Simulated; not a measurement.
Results of a calculation; reference values are marked as such.
Ca, configuration [Ar] 4s2 (the NIST ground configuration).

Level of theory: Dirac Kohn-Sham, exchange-only B88, spin-unpolarised, spherical densities, finite nucleus; Fermi nuclear charge, rms radius 3.4776 fm (a radial shooting solver on a logarithmic mesh with Libxc functionals).

Energy parts (eV):
total: -18496.521
kinetic: 18660.491
electron-nucleus: -43983.806
Hartree: 7789.668
exchange: -962.875

Orbitals (lengths in bohr, moments of r in powers of bohr; <r^-3> diverges for s and p1/2; r(90%) holds 90 % of the orbital's charge):
[
 {"orbital": "1s1/2", "occ.": "2", "eigenvalue (eV)": "-3949.653", "r(90%)": "0.137", "<r^2>": "0.007942", "<r^-3>": "-"},
 {"orbital": "2s1/2", "occ.": "2", "eigenvalue (eV)": "-413.2196", "r(90%)": "0.568", "<r^2>": "0.1573", "<r^-3>": "-"},
 {"orbital": "2p1/2", "occ.": "2", "eigenvalue (eV)": "-336.2383", "r(90%)": "0.539", "<r^2>": "0.1317", "<r^-3>": "-"},
 {"orbital": "2p3/2", "occ.": "4", "eigenvalue (eV)": "-332.5456", "r(90%)": "0.542", "<r^2>": "0.1337", "<r^-3>": "184.5"},
 {"orbital": "3s1/2", "occ.": "2", "eigenvalue (eV)": "-45.9926", "r(90%)": "1.74", "<r^2>": "1.547", "<r^-3>": "-"},
 {"orbital": "3p1/2", "occ.": "2", "eigenvalue (eV)": "-27.2395", "r(90%)": "1.97", "<r^2>": "1.904", "<r^-3>": "-"},
 {"orbital": "3p3/2", "occ.": "4", "eigenvalue (eV)": "-26.8545", "r(90%)": "1.98", "<r^2>": "1.929", "<r^-3>": "19.36"},
 {"orbital": "4s1/2", "occ.": "2", "eigenvalue (eV)": "-3.1600", "r(90%)": "6.21", "<r^2>": "19.44", "<r^-3>": "-"}
]

The highest occupied level is 4s1/2 at -3.160 eV. Summed over all electrons, <r^2> = 54.64 bohr^2, which gives a Langevin (diamagnetic) susceptibility term of -43.3 x 10^-6 cm^3/mol. The electron density at the nucleus is 6167 e/bohr^3. The density falls to 0.001 e/bohr^3 at r = 5.09 bohr. For comparison, the ionisation energy in NIST's Atomic Spectra Database is 6.113 eV (measured). In exact Kohn-Sham theory the highest level is minus the ionisation energy, but local and semilocal functionals leave it too shallow, through self-interaction and a potential that decays too fast; potentials with the right tail come closer.

Timing: the calculation behind this took 0.1 s on one thread (processor not recorded).
